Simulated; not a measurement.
All-electron atom: Rg in [Rn] 5f14 6d10 7d1 (a chosen configuration; the ground configuration is not known).

Method: Dirac Kohn-Sham, PBE, spin-unpolarised, spherical densities, point nucleus; open shells are shared between the two j in proportion to 2j + 1; computed with a radial shooting solver on a logarithmic mesh with Libxc functionals.

Energy parts (hartree):
total: -46346.1379
kinetic: 67041.6090
electron-nucleus: -129231.7347
Hartree: 16537.0508
exchange-correlation: -693.0631

Orbitals (lengths in bohr, moments of r in powers of bohr):
| orbital | occ. | eigenvalue (hartree) | <r> | small-component weight |
|---|---|---|---|---|
| 1s1/2 | 2 | -6915.039 | 0.009897 | 2.04e-01 |
| 2s1/2 | 2 | -1399.007 | 0.04070 | 5.02e-02 |
| 2p1/2 | 2 | -1354.153 | 0.03180 | 5.03e-02 |
| 2p3/2 | 4 | -973.5657 | 0.04509 | 3.81e-02 |
| 3s1/2 | 2 | -373.4067 | 0.1080 | 1.76e-02 |
| 3p1/2 | 2 | -353.6426 | 0.1002 | 1.75e-02 |
| 3p3/2 | 4 | -261.7724 | 0.1239 | 1.39e-02 |
| 3d3/2 | 4 | -234.1122 | 0.1056 | 1.38e-02 |
| 3d5/2 | 6 | -218.3401 | 0.1121 | 1.30e-02 |
| 4s1/2 | 2 | -105.9528 | 0.2320 | 6.82e-03 |
| 4p1/2 | 2 | -96.71656 | 0.2282 | 6.70e-03 |
| 4p3/2 | 4 | -70.65157 | 0.2716 | 5.30e-03 |
| 4d3/2 | 4 | -57.24592 | 0.2631 | 5.07e-03 |
| 4d5/2 | 6 | -53.02477 | 0.2746 | 4.78e-03 |
| 4f5/2 | 6 | -35.42083 | 0.2540 | 4.43e-03 |
| 4f7/2 | 8 | -34.18443 | 0.2594 | 4.31e-03 |
| 5s1/2 | 2 | -27.16594 | 0.4604 | 2.56e-03 |
| 5p1/2 | 2 | -23.15149 | 0.4696 | 2.44e-03 |
| 5p3/2 | 4 | -15.76087 | 0.5553 | 1.87e-03 |
| 5d3/2 | 4 | -10.18737 | 0.5889 | 1.63e-03 |
| 5d5/2 | 6 | -9.14302 | 0.6148 | 1.52e-03 |
| 6s1/2 | 2 | -4.85415 | 0.9502 | 7.43e-04 |
| 6p1/2 | 2 | -3.45907 | 1.022 | 6.41e-04 |
| 5f5/2 | 6 | -2.61594 | 0.7237 | 1.08e-03 |
| 5f7/2 | 8 | -2.40226 | 0.7416 | 1.04e-03 |
| 6p3/2 | 4 | -1.98364 | 1.266 | 4.21e-04 |
| 6d3/2 | 4 | -0.50842 | 1.720 | 2.25e-04 |
| 7s1/2 | 0 | -0.49996 | 2.440 | 1.08e-04 |
| 6d5/2 | 6 | -0.40419 | 1.866 | 1.90e-04 |
| 7p1/2 | 0 | -0.24226 | 3.079 | 6.43e-05 |
| 7p3/2 | 0 | -0.13536 | 4.234 | 3.24e-05 |
| 7d3/2 | 0.4 | -0.02707 | 10.32 | 3.37e-06 |
| 7d5/2 | 0.6 | -0.02610 | 10.59 | 3.34e-06 |

The highest occupied level is 7d5/2 at -0.710 eV. The configuration is held as typed, so some empty levels lie below it. The density falls to 0.001 e/bohr^3 at r = 4.08 bohr. Summed over all electrons, <r^2> = 191.8 bohr^2, which gives a Langevin (diamagnetic) susceptibility term of -152 x 10^-6 cm^3/mol.

Time and hardware: the calculation behind this took 0.38 s of wall time on one thread (processor not recorded).
